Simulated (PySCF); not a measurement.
# Rn⁺ (radon, charge +1) across methods

[Xe] 4f14 5d10 6s2 6p5, 2P determinant. All numbers are calculated (PySCF 2.14, scalar relativity through the core potential, in def2-TZVPPD with the def2 core potential (60 electrons) (7s6p4d2f, 59 functions)).

```csv
method,E (hartree),mean ε 6s β (eV),mean ε 6p α (eV),mean ε 6p β (eV),Σ⟨r²⟩ (bohr²),⟨S²⟩
UHF,-287.14757,-36.403,-20.660,-19.562,58.88,0.758
LDA,-287.9299,-30.647,-16.465,-15.790,58.54,0.751
PBE0,-288.2785,-32.113,-17.646,-16.844,58.41,0.753
PBE,-288.2850,-30.256,-16.321,-15.595,58.53,0.752
BP86,-288.4321,-30.403,-16.423,-15.726,58.44,0.752
r2SCAN0,-288.3422,-32.441,-17.939,-17.050,58.34,0.755
r2SCAN,-288.3907,-30.707,-16.752,-15.902,58.36,0.754
revPBE,-288.3425,-30.177,-16.288,-15.548,58.48,0.753
```

(1) Estimate the same row for PW91.

Energies and moments cover only the electrons outside the core potential. Spin-orbit coupling, absent here, splits the open shell strongly.

Results:

(1) E (hartree) = -288.3876; mean ε 6s β (eV) = -30.336; mean ε 6p α (eV) = -16.378; mean ε 6p β (eV) = -15.662; Σ⟨r²⟩ (bohr²) = 58.53; ⟨S²⟩ = 0.752.
